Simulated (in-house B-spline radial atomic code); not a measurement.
# Rn: [Xe] 4f14 5d10 6s2 6p6

Computed with a B-spline radial code for spherical atoms: Dirac-Kohn-Sham B97-1, spherical fractional occupations, Fermi nucleus of rms radius 5.6915 fm.

Screening seen three ways: the hydrogenic charge with the same mean radius, Z_r = [3n² - l(l+1)]/(2<r>), the one with the same energy, Z_e = n√(-2ε), and Slater's rules. Values are occupation-weighted means over j. An effective charge above Z reflects the relativistic contraction of the inner shells.

```
shell  electrons   ε (eV)  <r> (bohr)    Z_r    Z_e  Slater
   1s          2   -98501     0.01505  99.69  85.09   85.70
   2s          2   -17958     0.06253  95.96  72.66   81.85
   2p          6   -15445     0.05732  87.22  67.38   81.85
   3s          2  -4419.8      0.1625  83.05  54.07   74.75
   3p          6  -3694.7      0.1646  75.92  49.44   74.75
   3d         10    -2905      0.1506  69.72  43.84   64.85
   4s          2  -1061.7      0.3565  67.32  35.33   58.25
   4p          6  -820.02      0.3797  60.58  31.05   58.25
   4d         10  -528.03      0.3988  52.66  24.92   46.85
   4f         14  -222.15      0.4074  44.18  16.16   35.45
   5s          2  -206.73       0.771  48.64  19.49   28.35
   5p          6  -134.64      0.8682  42.04  15.73   28.35
   5d         10  -48.403       1.078  32.00   9.43   14.85
   6s          2  -23.421       1.879  28.74   7.87    8.25
   6p          6  -8.8979       2.468  21.48   4.85    8.25
```

The least bound orbital is 6p3/2 at -7.651 eV, and it is also the most diffuse (<r> = 2.586 bohr).

Spin-orbit splittings of the orbital energies (j = l + 1/2 above j = l - 1/2 when positive): 2p 2751 eV, 3p 623.5 eV, 3d 130.4 eV, 4p 157.3 eV, 4d 29.38 eV, 4f 7.092 eV, 5p 32.98 eV, 5d 4.498 eV, 6p 3.741 eV.

For the 1s electron the small component carries 10.9 % of the norm, the zero-frequency Breit interaction raises the level by 404.3 eV, self-energy by 268 eV, and vacuum polarisation lowers it by 60.78 eV.

Timing: the run behind this took 2.4 s of wall time on one thread (processor not recorded).
